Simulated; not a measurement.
CHCuOS⁺, that is Cu(CO)(SH) with one electron fewer. The state is a doublet with charge 1. Geometry r2SCAN-D4/def2-SVP, that of the neutral singlet; atoms count from 1.

```xyz
5

Cu   -0.060   -0.238   -0.122
C     1.496    0.315   -0.808
O     2.488    0.680   -1.237
S    -1.913   -0.918    0.677
H    -2.012    0.162    1.490
```

(1) Estimate the Mulliken populations from the PBE0/def2-TZVP orbitals of the program.

(2) Where does the spin sit?

(3) And the Mayer bond orders between heavy atoms (over 0.3)?

Results:

(1) 
```tsv
atom	charge (e)	spin (α − β)	d electrons
Cu1	0.31	0.05	9.71
C2	0.14	0.00	–
O3	0.10	0.01	–
S4	0.20	0.98	–
H5	0.25	-0.02	–
```
Mulliken values depend strongly on the basis.

(2) Summed by element: Cu 0.05, C 0.00, O 0.01, S 0.98, H -0.02, of 1 unpaired in all. Largest on single atoms: S4 0.98, Cu1 0.05, H5 -0.02.

(3) Cu1–C2 0.72 (1.79 Å); Cu1–S4 0.98 (2.13 Å); C2–O3 2.49 (1.14 Å).
